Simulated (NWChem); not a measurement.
|  | SMILES | formula | geometry optimised at |
|---|---|---|---|
| A | Cl[Se]Cl | SeCl2 | PBE0/def2-SVP |
| B | C[O][Ge][SH] | CH4GeOS, singlet | PBE0/def2-SVP |
| C | [Cl][Cd][Cl] | CdCl2 | PBE0/def2-SVP |
| D | CO[Si]S | CH4OSSi, singlet | PBE0/def2-SVP |

Task: Rank by vertical ionisation energy (ΔSCF), lowest first, as NWChem gives it at B3LYP/def2-SVP; def2 core potentials past Kr. Flexible species stand in one conformer each, which need not be the lowest.

Result: D (8.80 eV), B (9.03 eV), A (9.24 eV), C (10.78 eV)
